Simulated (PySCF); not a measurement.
Exercise with solution: dipole moment from atomic charges

Al(H)3(AsH3) (AlAsH6), SMILES [AlH3].[AsH3] (of its parts, which are bonded in the computed structure), neutral, multiplicity 1. Atoms are numbered in the order given.

```xyz
8

Al     0.0000     0.0000     1.8486
H      0.0000     1.5869     2.0234
H     -1.3743    -0.7935     2.0234
H      1.3743    -0.7935     2.0234
As     0.0000     0.0000    -0.7736
H      1.1324     0.6538    -1.5241
H     -1.1324     0.6538    -1.5241
H      0.0000    -1.3076    -1.5241
```
Charge 0, spin multiplicity 1.

Geometry: PBE0-D3(BJ)/def2-TZVP.

Charges (e) from ωB97X/def2-TZVPD run with PySCF:

```json
[
 {"atom": "Al1", "IAO": "0.369", "ESP fit": "0.638"},
 {"atom": "H2", "IAO": "-0.228", "ESP fit": "-0.283"},
 {"atom": "H3", "IAO": "-0.228", "ESP fit": "-0.283"},
 {"atom": "H4", "IAO": "-0.228", "ESP fit": "-0.283"},
 {"atom": "As5", "IAO": "0.345", "ESP fit": "0.042"},
 {"atom": "H6", "IAO": "-0.010", "ESP fit": "0.057"},
 {"atom": "H7", "IAO": "-0.010", "ESP fit": "0.057"},
 {"atom": "H8", "IAO": "-0.010", "ESP fit": "0.055"}
]
```

The dipole moment of the full density is 3.90 D.

### Question
What dipole moment does each set of point charges give, and which comes closer to that of the density?

### Answer

μ = Σ q r, and 1 e Å = 4.8032 D.
IAO: Σ q r = (0.000, 0.000, -0.923) e Å, |μ| = 4.43 D.
ESP fit: Σ q r = (0.000, 0.003, -0.829) e Å, |μ| = 3.98 D.
ESP fit comes closer in size. Point charges leave out the atoms' own dipoles (lone pairs, polarised bonds); fits to the potential absorb them, partitions of the density don't.
